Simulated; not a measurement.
Species: Th12+. Configuration: [Xe] 4f14 5d10 (the NIST ground configuration).

All-electron calculation, non-relativistic Kohn-Sham, LB94 model potential, spin-polarised, spherical densities, point nucleus; relativity is left out, which matters for an element this heavy. Program: a radial shooting solver on a logarithmic mesh with Libxc functionals.

Energy parts (hartree):
part                   energy
kinetic            24366.1781
electron-nucleus  -57274.8213
Hartree             8993.7125
(The LB94 potential has no energy functional, so no total or exchange-correlation energy is given.)

Orbitals (lengths in bohr, moments of r in powers of bohr; r(90%) holds 90 % of the orbital's charge):
| orbital | occ. | eigenvalue (hartree) | <r^2> | <1/r> | r(90%) | <r^4> |
|---|---|---|---|---|---|---|
| 1s | 2 | -3541.512 | 0.0003766 | 89.48 | 0.0298 | 3.569e-07 |
| 2s | 2 | -617.2080 | 0.005791 | 21.20 | 0.108 | 0.00005603 |
| 2p | 6 | -597.1591 | 0.004252 | 21.26 | 0.0956 | 0.00003473 |
| 3s | 2 | -159.4556 | 0.03499 | 8.329 | 0.255 | 0.001812 |
| 3p | 6 | -149.6236 | 0.03195 | 8.298 | 0.247 | 0.001574 |
| 3d | 10 | -131.1871 | 0.02422 | 8.248 | 0.222 | 0.001010 |
| 4s | 2 | -44.62720 | 0.1592 | 3.739 | 0.535 | 0.03590 |
| 4p | 6 | -40.11754 | 0.1602 | 3.665 | 0.541 | 0.03710 |
| 4d | 10 | -31.71149 | 0.1599 | 3.517 | 0.550 | 0.03908 |
| 4f | 14 | -20.11684 | 0.1530 | 3.279 | 0.559 | 0.04141 |
| 5s | 2 | -14.59677 | 0.6766 | 1.736 | 1.10 | 0.6372 |
| 5p | 6 | -12.87498 | 0.7388 | 1.649 | 1.15 | 0.7699 |
| 5d | 10 | -9.87134 | 0.9102 | 1.462 | 1.29 | 1.205 |

The highest occupied level is 5d at -268.61 eV. The density falls to 0.001 e/bohr^3 at r = 2.15 bohr. For comparison, the ionisation energy in NIST's Atomic Spectra Database is 262 eV (theoretical). In exact Kohn-Sham theory the highest level is minus the ionisation energy, but local and semilocal functionals leave it too shallow, through self-interaction and a potential that decays too fast; potentials with the right tail come closer.

Cost: the calculation behind this needed 0.22 s (wall time) on one thread (processor not recorded).
